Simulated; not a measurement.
# Nudged elastic band run: BClFH3O

Input file:

```yaml
crystal:
  periodic: [false, false, false]
  atoms:
    - { symbol: B, position_ang: [0.036648, 0.020063, 0.089666] }
    - { symbol: H, position_ang: [0.004348, 0.589456, 1.165002] }
    - { symbol: F, position_ang: [1.164833, 0.095143, -0.64967] }
    - { symbol: Cl, position_ang: [-1.542685, 0.10018, -0.896647] }
    - { symbol: O, position_ang: [-0.004252, -1.682503, 0.588897] }
    - { symbol: H, position_ang: [-0.726978, -2.041875, 0.020871] }
    - { symbol: H, position_ang: [-0.357213, -1.702363, 1.50438] }
basis:
  gaussian: { orbitals: def2-SVP }
hamiltonian:
  xc: blyp
neb:
  order_check: false
  images: 7
  f_tol: 0.03
  max_iterations: 60
  final_atoms:
    - { symbol: B, position_ang: [-0.08202402, -0.29384743, -1.05668647] }
    - { symbol: H, position_ang: [0.07099512, -1.0290706, 3.45776235] }
    - { symbol: F, position_ang: [1.04706895, 0.36401645, -1.30442692] }
    - { symbol: Cl, position_ang: [-1.42936862, -0.16613343, -2.22864634] }
    - { symbol: O, position_ang: [-0.16757947, -1.03553876, 0.07624158] }
    - { symbol: H, position_ang: [-1.02598804, -1.48672341, 0.18051186] }
    - { symbol: H, position_ang: [0.16159709, -0.97460182, 2.69774294] }
  initial_path:
    images:
      - { positions_ang: [[0.036648, 0.020063, 0.089666], [0.004348, 0.589456, 1.165002], [1.164833, 0.095143, -0.64967], [-1.542685, 0.10018, -0.896647], [-0.004252, -1.682503, 0.588897], [-0.726978, -2.041875, 0.020871], [-0.357213, -1.702363, 1.50438]] }
      - { positions_ang: [[0.02959791, 0.01498988, 0.06880846], [0.00116346, 0.43973814, 1.2602806], [1.16328828, 0.06983276, -0.64757086], [-1.5550211, 0.07991878, -0.90779054], [-0.06071741, -1.66422211, 0.57499023], [-0.70274776, -2.06994566, -0.03867442], [-0.30086239, -1.4922108, 1.51245553]] }
      - { positions_ang: [[0.02254783, 0.00991677, 0.04795092], [-0.00202107, 0.29002028, 1.3555592], [1.16174356, 0.04452252, -0.64547172], [-1.5673572, 0.05965756, -0.91893409], [-0.11718281, -1.64594122, 0.56108347], [-0.67851751, -2.09801631, -0.09821984], [-0.24451178, -1.28205861, 1.52053105]] }
      - { positions_ang: [[0.01549774, 0.00484365, 0.02709339], [-0.00520561, 0.14030243, 1.4508378], [1.16019884, 0.01921228, -0.64337258], [-1.57969331, 0.03939634, -0.93007763], [-0.17364822, -1.62766032, 0.5471767], [-0.65428727, -2.12608697, -0.15776526], [-0.18816118, -1.07190641, 1.52860658]] }
      - { positions_ang: [[0.00844766, -0.00022946, 0.00623585], [-0.00839015, -0.00941543, 1.5461164], [1.15865412, -0.00609796, -0.64127343], [-1.59202941, 0.01913512, -0.94122118], [-0.23011362, -1.60937943, 0.53326994], [-0.63005703, -2.15415762, -0.21731068], [-0.13181057, -0.86175421, 1.5366821]] }
      - { positions_ang: [[-0.01417026, -0.07363395, -0.25949473], [0.01145617, -0.26432923, 2.02402789], [1.13075783, 0.08643064, -0.80706181], [-1.55136421, -0.02718202, -1.26307747], [-0.21448009, -1.46591926, 0.41901285], [-0.72903978, -1.98729907, -0.11785504], [-0.05845865, -0.88996611, 1.82694731]] }
      - { positions_ang: [[-0.03678818, -0.14703845, -0.52522531], [0.03130249, -0.51924302, 2.50193938], [1.10286153, 0.17895925, -0.97285018], [-1.51069902, -0.07349916, -1.58493376], [-0.19884655, -1.3224591, 0.30475576], [-0.82802254, -1.82044052, -0.01839941], [0.01489326, -0.91817801, 2.11721252]] }
      - { positions_ang: [[-0.0594061, -0.22044294, -0.79095589], [0.0511488, -0.77415681, 2.97985086], [1.07496524, 0.27148785, -1.13863855], [-1.47003382, -0.11981629, -1.90679005], [-0.18321301, -1.17899893, 0.19049867], [-0.92700529, -1.65358197, 0.08105622], [0.08824518, -0.94638991, 2.40747773]] }
      - { positions_ang: [[-0.08202402, -0.29384743, -1.05668647], [0.07099512, -1.0290706, 3.45776235], [1.04706895, 0.36401645, -1.30442692], [-1.42936862, -0.16613343, -2.22864634], [-0.16757947, -1.03553876, 0.07624158], [-1.02598804, -1.48672341, 0.18051186], [0.16159709, -0.97460182, 2.69774294]] }
```

Run as:

```bash
$ dft run input.yaml --threads 1 --pin off --max-ram 2048MiB --backend cpu --events-out ev --progress --plain --runs-dir out
```

Output, in part (warnings, iteration lines, the closing report on the highest movable image, with atoms numbered from 0):

```
NEB end point (image 0): max|allowed force component| = 1.290e-2 eV/Å (the criterion of neb.relax_end_points is 1.000e-2)
NEB end point (image 8): max|allowed force component| = 2.358e-2 eV/Å (the criterion of neb.relax_end_points is 1.000e-2)
NEB iter   1: max|band force component| = 1.122e1 eV/Å  barrier→ = 2.8710 eV  barrier← = 3.8281 eV  Δτ_max = 0.1952 Å  (232 SCF iters)
NEB iter   2: max|band force component| = 4.689e0 eV/Å  barrier→ = 1.9352 eV  barrier← = 2.8923 eV  Δτ_max = 0.1962 Å  (226 SCF iters)
NEB iter   3: max|band force component| = 2.441e0 eV/Å  barrier→ = 1.4899 eV  barrier← = 2.4470 eV  Δτ_max = 0.2000 Å  (218 SCF iters)
NEB iter   4: max|band force component| = 7.423e0 eV/Å  barrier→ = 1.8587 eV  barrier← = 2.8157 eV  Δτ_max = 0.1010 Å  (220 SCF iters)
NEB iter   5: max|band force component| = 3.473e0 eV/Å  barrier→ = 1.2379 eV  barrier← = 2.1950 eV  Δτ_max = 0.2000 Å  (211 SCF iters)
NEB iter   6: max|band force component| = 3.934e0 eV/Å  barrier→ = 1.4413 eV  barrier← = 2.3984 eV  Δτ_max = 0.0990 Å  (209 SCF iters)
NEB iter   7: max|band force component| = 2.120e0 eV/Å  barrier→ = 1.2034 eV  barrier← = 2.1605 eV  Δτ_max = 0.1000 Å  (196 SCF iters)
NEB iter   8: max|band force component| = 1.064e0 eV/Å  barrier→ = 0.9914 eV  barrier← = 1.9485 eV  Δτ_max = 0.1005 Å  (196 SCF iters)
NEB iter   9: max|band force component| = 7.719e-1 eV/Å  barrier→ = 0.8076 eV  barrier← = 1.7647 eV  Δτ_max = 0.0994 Å  (194 SCF iters)
NEB iter  10: max|band force component| = 7.195e-1 eV/Å  barrier→ = 0.5668 eV  barrier← = 1.5239 eV  Δτ_max = 0.0999 Å  (191 SCF iters)
NEB iter  11: max|band force component| = 6.672e-1 eV/Å  barrier→ = 0.4540 eV  barrier← = 1.4111 eV  Δτ_max = 0.1007 Å  (194 SCF iters)
NEB iter  12: max|band force component| = 9.960e-1 eV/Å  barrier→ = 0.4393 eV  barrier← = 1.3964 eV  Δτ_max = 0.0499 Å  (194 SCF iters)
NEB iter  13: max|band force component| = 2.116e0 eV/Å  barrier→ = 0.4661 eV  barrier← = 1.4232 eV  CI = image 2  Δτ_max = 0.1002 Å  (192 SCF iters)
NEB iter  14: max|band force component| = 1.773e0 eV/Å  barrier→ = 0.6975 eV  barrier← = 1.6546 eV  CI = image 2  Δτ_max = 0.1941 Å  (200 SCF iters)
NEB iter  15: max|band force component| = 2.245e0 eV/Å  barrier→ = 1.3769 eV  barrier← = 2.3340 eV  CI = image 2  Δτ_max = 0.1016 Å  (200 SCF iters)
NEB iter  16: max|band force component| = 2.153e0 eV/Å  barrier→ = 1.1951 eV  barrier← = 2.1522 eV  CI = image 2  Δτ_max = 0.0956 Å  (190 SCF iters)
NEB iter  17: max|band force component| = 5.144e-1 eV/Å  barrier→ = 0.9976 eV  barrier← = 1.9547 eV  CI = image 2  Δτ_max = 0.0529 Å  (197 SCF iters)
NEB iter  18: max|band force component| = 3.388e-1 eV/Å  barrier→ = 1.0153 eV  barrier← = 1.9724 eV  CI = image 2  Δτ_max = 0.0153 Å  (190 SCF iters)
NEB iter  19: max|band force component| = 2.816e-1 eV/Å  barrier→ = 1.0095 eV  barrier← = 1.9666 eV  CI = image 2  Δτ_max = 0.0152 Å  (186 SCF iters)
NEB iter  20: max|band force component| = 1.908e-1 eV/Å  barrier→ = 1.0058 eV  barrier← = 1.9628 eV  CI = image 2  Δτ_max = 0.0172 Å  (191 SCF iters)
NEB iter  21: max|band force component| = 8.427e-2 eV/Å  barrier→ = 1.0034 eV  barrier← = 1.9605 eV  CI = image 2  Δτ_max = 0.0101 Å  (171 SCF iters)
NEB iter  22: max|band force component| = 3.946e-2 eV/Å  barrier→ = 1.0027 eV  barrier← = 1.9598 eV  CI = image 2  Δτ_max = 0.0043 Å  (194 SCF iters)
NEB iter  23: max|band force component| = 3.683e-2 eV/Å  barrier→ = 1.0026 eV  barrier← = 1.9597 eV  CI = image 2  Δτ_max = 0.0044 Å  (155 SCF iters)
NEB iter  24: max|band force component| = 1.766e-2 eV/Å  barrier→ = 1.0025 eV  barrier← = 1.9596 eV  CI = image 2  Δτ_max = 0.0000 Å  (339 SCF iters)
Total energy: -18004.02127925 eV, -661.6355784485 hartree
Atom 0 at    -0.005170    -0.266768    -0.002254 Å, force     0.000052     0.006991    -0.006739 eV/Å
Atom 1 at    -0.131918     0.154115     1.318116 Å, force     0.000507     0.002114     0.001922 eV/Å
Atom 2 at     1.179591     0.152931    -0.483853 Å, force    -0.003952    -0.003867     0.002863 eV/Å
Atom 3 at    -1.519037     0.205809    -0.898725 Å, force     0.003127    -0.001352     0.000464 eV/Å
Atom 4 at     0.023559    -1.774121     0.406260 Å, force    -0.000871     0.001595    -0.004146 eV/Å
Atom 5 at    -0.832363    -2.188150     0.163135 Å, force     0.001135    -0.001704     0.002834 eV/Å
Atom 6 at    -0.139962    -0.905716     1.319820 Å, force     0.000004    -0.003776     0.002802 eV/Å
Dipole moment:    -0.281788    -0.361256     0.347628 e Å
```

The run converged. Neighbouring images differ by up to 1.5 eV, so the band resolves the path poorly. A vibrational analysis at the climbing image gives one clearly imaginary mode, 1320i cm⁻¹: a first-order saddle point. The orbitals stay closed-shell, which can raise the energy where a bond breaks towards radicals; this wasn't checked here.

Final band (atoms are numbered from 1 in the order of the input):

```csv
image,path coordinate (Å),energy (kcal/mol),B1–H2 (Å),O5–H7 (Å),H2–H7 (Å)
0,0.00,0.0,1.22,0.98,2.34
1,0.57,5.0,1.24,0.99,1.70
2,1.14,23.1,1.39,1.27,1.06
3,1.90,-11.4,2.09,2.00,0.77
4,2.67,-20.5,2.79,2.59,0.76
5,3.43,-21.6,3.47,2.72,0.77
6,4.20,-21.9,3.96,2.67,0.77
7,4.96,-22.0,4.33,2.65,0.77
8,5.73,-22.1,4.58,2.64,0.77
```

Run time: 5.1 min on 1 thread of Arm Neoverse V1, with other jobs on the host, peak memory 0.15 GiB.
